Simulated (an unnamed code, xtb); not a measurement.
One start relaxed at several levels (xtb for GFN2-xTB, else the unnamed code in def2-TZVP; correlated levels with the program's default frozen cores; the unnamed code runs restricted): C2H4OSi (intended: SMILES OC1=C[SiH2]1), positions of O1 and C3 exchanged.

```xyz
8

O     -0.8402     0.2789     0.5549
C      0.2313     0.3590    -0.4170
C      0.8659     1.0934    -1.4092
Si     0.1907    -1.0986     0.5017
H      0.5168     2.0088    -1.6634
H     -1.7002     0.7501     1.0105
H     -0.4125    -2.2448    -0.1943
H      1.1482    -1.1468     1.6165
```
Charge 0, spin multiplicity 1.

MP2 started from a stationary point reached with PBE0/def2-TZVP. Bonds are judged by distance (1.2 times the sum of covalent radii, 1.32 for bridging hydrogen, 1.5 where pieces are held stiffly; atoms across a flat four-ring of two O, N, S or halogen bridges, and doubly bridged s-block atoms, are not joined).

```
level     first stationary point  lowering from it (kcal/mol)  final structure  point group  C–C bonds (Å)  C–Si bonds (Å)  O–Si bonds (Å)  lowest mode (cm⁻¹)  rough cost (core-s, shared machine)
--------  ----------------------  ---------------------------  ---------------  -----------  -------------  --------------  --------------  ------------------  -----------------------------------
GFN2-xTB                 minimum                          0.0       C#C[SiH2]O           Cs          1.201           1.847           1.628                 140                                    -
PBE                      minimum                          0.0       C#C[SiH2]O           Cs          1.217           1.825           1.662                  99                                  200
PBE0                     minimum                          0.0       C#C[SiH2]O           Cs          1.206           1.820           1.643                 100                                  200
MP2                      minimum                          0.0       C#C[SiH2]O           Cs          1.222           1.822           1.649                 114       600 (from a pre-relaxed start)
```

GFN2-xTB: The intended structure (SMILES OC1=C[SiH2]1) lies 47.7 kcal/mol higher at this level.
PBE: Another start of this set ends 0.40 kcal/mol lower at this level (O=C=C[SiH3]; Cs).
PBE0: The intended structure (SMILES OC1=C[SiH2]1) lies 32.7 kcal/mol higher at this level.
MP2: The intended structure (SMILES OC1=C[SiH2]1) lies 45.0 kcal/mol higher at this level.
